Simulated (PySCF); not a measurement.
C4H8OSi, SMILES OCCC#C[SiH3]. Atoms are numbered in the order given.

```xyz
14

O     -3.5313     0.3355     0.5583
C     -2.2742    -0.1020     0.1348
C     -1.1547     0.8442     0.5867
C      0.1704     0.3820     0.2120
C      1.2643    -0.0402    -0.1230
Si     2.9099    -0.6634    -0.6143
H     -3.7565     1.1332     0.0686
H     -2.1097    -1.0929     0.5845
H     -2.2178    -0.2372    -0.9627
H     -1.3256     1.8466     0.1536
H     -1.2191     0.9636     1.6814
H      3.8651    -0.5368     0.5260
H      2.8112    -2.0998    -1.0091
H      3.4289     0.1232    -1.7723
```

Geometry optimised at PBE0-D3(BJ)/def2-SVP. This is a generated structure with no PubChem entry under its InChIKey; it may be hypothetical. One conformer was computed; it need not be the lowest.

These are PBE/def2-TZVP (PySCF) values and carry that method's errors.

ESP charges are fitted to the potential on shells at 1.4 to 2.0 van der Waals radii. Atomic charges (e):

| atom | meta-Löwdin | Mulliken | IAO | Löwdin | ESP fit |
|---|---|---|---|---|---|
| O1 | -0.51 | -0.39 | -0.54 | 0.00 | -0.61 |
| C2 | 0.01 | -0.05 | -0.05 | -0.37 | 0.25 |
| C3 | -0.23 | -0.26 | -0.30 | -0.26 | -0.12 |
| C4 | 0.00 | -0.13 | 0.00 | -0.08 | -0.02 |
| C5 | -0.32 | -0.03 | -0.37 | -0.21 | -0.25 |
| Si6 | 0.45 | 0.17 | 0.59 | 0.24 | 0.19 |
| H7 | 0.33 | 0.29 | 0.35 | 0.17 | 0.39 |
| H8 | 0.13 | 0.11 | 0.16 | 0.14 | 0.07 |
| H9 | 0.10 | 0.10 | 0.13 | 0.12 | 0.00 |
| H10 | 0.13 | 0.12 | 0.16 | 0.16 | 0.09 |
| H11 | 0.14 | 0.13 | 0.18 | 0.16 | 0.11 |
| H12 | -0.07 | -0.02 | -0.10 | -0.02 | -0.03 |
| H13 | -0.07 | -0.02 | -0.10 | -0.02 | -0.03 |
| H14 | -0.07 | -0.02 | -0.10 | -0.02 | -0.03 |

Question: Give the Mayer and Wiberg (Löwdin basis) orders of the bonds. (Estimate from the structure and the level; the computed values follow.)

Answer: 
| bond | Mayer | Wiberg |
|---|---|---|
| O1–C2 | 1.09 | 1.64 |
| C2–C3 | 0.99 | 1.21 |
| C3–C4 | 1.12 | 1.32 |
| C4–C5 | 2.65 | 2.75 |
| C5–Si6 | 1.03 | 1.26 |
| O1–H7 | 0.90 | 1.02 |
| C2–H8 | 0.94 | 0.87 |
| C2–H9 | 0.96 | 0.88 |
| C3–H10 | 0.94 | 0.81 |
| C3–H11 | 0.93 | 0.81 |
| Si6–H12 | 0.93 | 0.94 |
| Si6–H13 | 0.93 | 0.94 |
| Si6–H14 | 0.93 | 0.94 |
